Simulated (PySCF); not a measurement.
These compounds are isomers of formula C₇H₁₁OP.

A. SMILES CC1=C(C)C=C(C)[P@@H]1=O
B. SMILES o1c(C)cpc1C(C)C
C. SMILES CC(=O)CP1CC=CC1

Spectrum 1. $^{1}$H NMR (300 MHz, computed): δ 7.21 (m, 1H), 6.32 (m, 1H), 2.25 (m, 3H), 2.11 (m, 3H), 1.93 (s, 3H). $^{13}$C{$^{1}$H} NMR (computed): δ 150.8 (C), 148.1 (C), 144.3 (CH), 136.6 (C), 17.6 (CH3), 16.6 (CH3), 11.4 (CH3).

Spectrum 2. $^{1}$H NMR (300 MHz, computed): δ 6.07 (m, 2H), 2.60 (m, 4H), 2.36 (m, 2H), 2.32 (s, 3H). $^{13}$C{$^{1}$H} NMR (computed): δ 210.3 (C), 136.6 (CH), 47.0 (CH2), 37.9 (CH2), 32.2 (CH3).

Spectrum 3. $^{1}$H NMR (300 MHz, computed): δ 6.81 (m, 1H), 3.04 (m, 1H), 2.53 (s, 3H), 1.41 (d, 6H). $^{13}$C{$^{1}$H} NMR (computed): δ 222.0 (C), 160.7 (C), 127.9 (CH), 38.1 (CH), 31.2 (CH3), 18.6 (CH3).

One computed conformer, non-relativistic Hamiltonian, one averaged value for each set of equivalent atoms, no solvent model. GFN2-xTB structure; GIAO PBE0/pcSseg-1 shieldings; PySCF.

Scale: $^{1}$H and $^{13}$C against TMS (reference shieldings calculated alike). Splittings of carbon signals by F and P are missing where no couplings were computed. Where no couplings were computed, multiplicities follow the n + 1 count of equivalent neighbours, and m marks all less simple cases (inequivalent or close neighbours, rings, F or P nearby). Shifts are as computed. Against solution values, carbons near 30 ppm lie about +3 ppm off and those near 130 ppm about +5 ppm. Of 1211 compounds with measured shifts, 218 miss one by over three times the rms of a fit or turn the order of signals round; such compounds aren't used in these exercises.

**Question.** Which spectrum belongs to which compound?

**Answer.** 1–A, 2–C, 3–B.

- Spectrum 1 (A): 7 $^{13}$C signals; δC 150.8 is a fully substituted alkene carbon; δC 148.1 is a fully substituted alkene carbon.
- Spectrum 2 (C): 5 $^{13}$C signals; δC 210.3 is a ketone carbonyl carbon; δC 136.6 is an alkene CH.
- Spectrum 3 (B): 6 $^{13}$C signals; δC 127.9 is an aromatic CH; δC 38.1 is an sp3 CH on an aromatic ring.

Run times: 3 timed runs behind this (PBE0/pcSseg-1 NMR shielding; inputs of 20 atoms) needed 35 s to 1.9 min of wall time each, on one thread of Arm Neoverse V1 or Arm Neoverse V2 (where recorded). Some hosts were shared with other jobs, which can slow a run.
